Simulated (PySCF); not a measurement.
C2H6Al2F4, charge +1, doublet, geometry from GFN2-xTB of the parent state (such geometries of metal compounds can be far from the true shape) (a state made from the parent by changing its charge; the spin is typed, not shown lowest).

Input for PySCF:
```python
from pyscf import gto, scf, dft

mol = gto.M(
    atom='''
Al    1.25537555   -0.04520550    0.01841484
Al   -1.25542875    0.04521618    0.01430249
C    -0.08384632    1.75854606   -0.19075182
H     0.88234424    2.03687963    0.27891306
H    -0.80184652    2.46316570    0.25456678
H    -0.00085581    2.03168938   -1.24984540
F     1.95803689    0.04930675    1.50313152
F     2.19298523    0.17648401   -1.31401683
C     0.08446437   -1.75867018   -0.18932952
H    -0.88324881   -2.03669797    0.27737232
H     0.80101176   -2.46299805    0.25878191
H     0.00491839   -2.03250526   -1.24850878
F    -1.96291507   -0.04832707    1.49678753
F    -2.18870037   -0.17734453   -1.32102635
''',
    basis='6-311g**',
    charge=1,
    spin=1,
    verbose=4,
)

mf = dft.UKS(mol)
mf.xc = 'blyp'
mf = mf.density_fit(auxbasis='def2-universal-jkfit')
mf.kernel()
```

Predict the number of basis functions from DF-BLYP/6-311G** run with PySCF.

196

Estimate the Mulliken (on the basis functions themselves) charges in atom order that DF-BLYP/6-311G** returns for this input.

Al1 1.03, Al2 1.03, C3 -0.62, H4 0.22, H5 0.25, H6 0.26, F7 -0.32, F8 -0.33, C9 -0.62, H10 0.22, H11 0.25, H12 0.26, F13 -0.32, F14 -0.33

These values belong to the state on which the SCF converged, which isn't shown to be the lowest.

Roughly what does it cost on one core?

very roughly 100 core-seconds.
